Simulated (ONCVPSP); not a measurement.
**Transferability test, ONCV potential for astatine (At)**

```
Element                 : astatine (At)
Generator               : ONCVPSP 4.0.1
Type                    : optimised norm-conserving Vanderbilt (ONCV)
Functional              : PBE
Relativity              : scalar-relativistic
Frozen core             : [Xe] 4f14 5d10
Valence charge          : 7
Reference configuration : 6s2 6p4.5 (charge +0.5)
Partial waves           : 6s: rc 1.80 bohr, ncon 4, nbas 7, qcut 3 1/bohr, 1 projector; 6p: rc 2.20 bohr, ncon 4, nbas 8, qcut 4 1/bohr, 2 projectors, debl 1.1 Ha; d scattering state at 0.02 Ha: rc 2.30 bohr, ncon 4, nbas 9, qcut 4.9 1/bohr, 2 projectors, debl 0.8 Ha
Local potential         : polynomial inside 1.25 bohr (lpopt 5, dvloc0 0 Ha)
Core correction         : none
```

Energies are relative to the spin-unpolarised reference configuration 6s2 6p4.5; without spin polarisation the order of configurations can differ from experiment.

(1) Give the all-electron excitation energy and the error of the potential for: 6s2 6p5; 6s2 6p4; 6s2 6p3; 6s1 6p5.

Note: ghosts flagged at negative energy: s at -220.0 eV, p at -30.6 eV, d at -36.9 eV; GHOST(+) flagged for d at 48.1 eV. A true bound ghost makes a file unfit for plane-wave use.

Answers

(1)

```json
{"valence configuration": "6s2 6p5", "charge": "0", "ΔE all-electron (eV)": "-4.267", "error AE − PS (meV)": "+1.5"}
{"valence configuration": "6s2 6p4", "charge": "+1", "ΔE all-electron (eV)": "6.218", "error AE − PS (meV)": "-4.1"}
{"valence configuration": "6s2 6p3", "charge": "+2", "ΔE all-electron (eV)": "24.920", "error AE − PS (meV)": "-24"}
{"valence configuration": "6s1 6p5", "charge": "+1", "ΔE all-electron (eV)": "19.757", "error AE − PS (meV)": "-3.0"}
```

Cost: the ONCVPSP run behind this needed 3.2 s on one thread (processor not recorded).
